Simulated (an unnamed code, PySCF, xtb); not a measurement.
Energy difference R1 + R2 → P1, each structure at its B3LYP-D3(BJ)/def2-TZVP stationary point, reached from a drawn start (curvature not checked).
R1, H2O (SMILES O) (charge 0, multiplicity 1):
```xyz
3

O      0.000     0.000     0.390
H      0.000     0.765    -0.195
H      0.000    -0.765    -0.195
```
P1, BH7O2Sn (SMILES B[O][SnH3].O) (charge 0, multiplicity 1):
```xyz
11

O      0.676     0.201     0.124
Sn    -1.295     0.127     0.598
H     -1.616    -1.486     1.021
H     -2.118     0.721    -0.766
H     -1.403     1.197     1.931
B      1.632     0.908     0.743
H      1.378     1.603     1.691
H      2.753     0.830     0.323
O     -0.230    -1.624    -1.707
H      0.492    -1.099    -1.322
H     -0.268    -1.379    -2.637
```
R2: BH5OSn (SMILES B[O][SnH3]), charge 0, multiplicity 1.

```json
[
 {"level": "GFN2-xTB", "reaction energy (kcal/mol)": "-9.09"},
 {"level": "HF/def2-SVPD", "reaction energy (kcal/mol)": "-4.51"},
 {"level": "HF/def2-QZVPPD", "reaction energy (kcal/mol)": "-3.00"},
 {"level": "PBE/def2-TZVPPD", "reaction energy (kcal/mol)": "-5.59"},
 {"level": "PBE-D4/def2-TZVPPD", "reaction energy (kcal/mol)": "-6.85"},
 {"level": "BLYP-D3(BJ)/def2-TZVPPD", "reaction energy (kcal/mol)": "-6.49"},
 {"level": "BLYP-D4/def2-TZVPPD", "reaction energy (kcal/mol)": "-6.48"},
 {"level": "revPBE/def2-TZVPPD", "reaction energy (kcal/mol)": "-2.83"},
 {"level": "revPBE-D3(BJ)/def2-TZVPPD", "reaction energy (kcal/mol)": "-5.61"},
 {"level": "revPBE-D4/def2-TZVPPD", "reaction energy (kcal/mol)": "-5.96"},
 {"level": "r2SCAN-D3(BJ)/def2-TZVPPD", "reaction energy (kcal/mol)": "-7.05"},
 {"level": "B97M-V/def2-TZVPPD", "reaction energy (kcal/mol)": "-6.76"},
 {"level": "B3LYP-D3(BJ)/def2-TZVPPD", "reaction energy (kcal/mol)": "-6.82"},
 {"level": "PBE0/def2-TZVPPD", "reaction energy (kcal/mol)": "-5.55"},
 {"level": "CAM-B3LYP-D3(BJ)/def2-TZVPPD", "reaction energy (kcal/mol)": "-7.06"},
 {"level": "CAM-B3LYP-D4/def2-TZVPPD", "reaction energy (kcal/mol)": "-7.06"},
 {"level": "wB97M-V/def2-TZVPPD", "reaction energy (kcal/mol)": "-6.88"},
 {"level": "MP2/def2-TZVPPD", "reaction energy (kcal/mol)": "-6.72"},
 {"level": "CCSD/def2-SVPD", "reaction energy (kcal/mol)": "-8.08"},
 {"level": "CCSD(T)/def2-TZVPPD", "reaction energy (kcal/mol)": "-6.81"}
]
```

P less R. No zero-point or thermal terms; no spin–orbit coupling. One arrangement of each flexible species, with no search for the lowest. No counterpoise correction.

Frozen-core correlation throughout. In cc and def2 sets filled d and f shells under p-block atoms count as core.

Codes used: unnamed code (Gaussian basis) for Hartree–Fock, density functionals and correlated methods; PySCF for the D3/D4 terms; xtb for the GFN methods. All values are computed, each at the level named. Elements past Kr take the def2 small-core potentials, without spin–orbit coupling.

The unnamed code is an electronic-structure program.
